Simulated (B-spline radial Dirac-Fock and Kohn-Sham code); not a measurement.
**Pa⁵⁺: photoemission with 6000 eV photons**

System: the Pa⁵⁺ ion, [Xe] 4f14 5d10 6s2 6p6.

Level of theory: Dirac-Hartree-Slater photoionisation with all multipoles and Dirac-Fock thresholds; an atomic code on a B-spline grid. The asymmetry parameter β is from the dipole term alone. Kinetic energies are from the vacuum level.

```
  subshell  electrons  binding (eV)  kinetic (eV)  σ (kb)     β
   M1 (3s)          2        5437.6         562.4    11.2  1.76
M2 (3p1/2)          2        5076.4         923.6    16.8  1.26
M3 (3p3/2)          4        4246.1        1753.9    40.1  1.41
M4 (3d3/2)          4        3675.6        2324.4    48.2  1.16
M5 (3d5/2)          6        3508.5        2491.5    64.2  1.20
   N1 (4s)          2        1456.9        4543.1    3.89  1.82
N2 (4p1/2)          2        1294.2        4705.8    5.07  1.68
N3 (4p3/2)          4        1077.1        4922.9    10.5  1.71
N4 (4d3/2)          4         816.6        5183.4    9.15  1.41
N5 (4d5/2)          6         776.5        5223.5    12.1  1.33
N6 (4f5/2)          6         432.4        5567.6    2.76  0.98
N7 (4f7/2)          8         422.5        5577.5    3.38  0.94
   O1 (5s)          2         376.7        5623.3    1.04  1.83
O2 (5p1/2)          2         311.8        5688.2    1.25  1.72
O3 (5p3/2)          4         261.4        5738.6    2.48  1.75
O4 (5d3/2)          4         162.3        5837.7    1.73  1.44
O5 (5d5/2)          6         154.7        5845.3    2.27  1.34
   P1 (6s)          2         105.2        5894.8   0.239  1.83
P2 (6p1/2)          2         82.85        5917.1   0.259  1.73
P3 (6p3/2)          4         72.53        5927.5   0.509  1.76
```

Branching ratios of the spin-orbit partners (statistical value in brackets): 3p 2.39 (2.00), 3d 1.33 (1.50), 4p 2.07 (2.00), 4d 1.32 (1.50), 4f 1.22 (1.33), 5p 1.99 (2.00), 5d 1.32 (1.50), 6p 1.97 (2.00).

Values without a named source are computed, but for edge energies of neutral atoms, which are taken from tables.
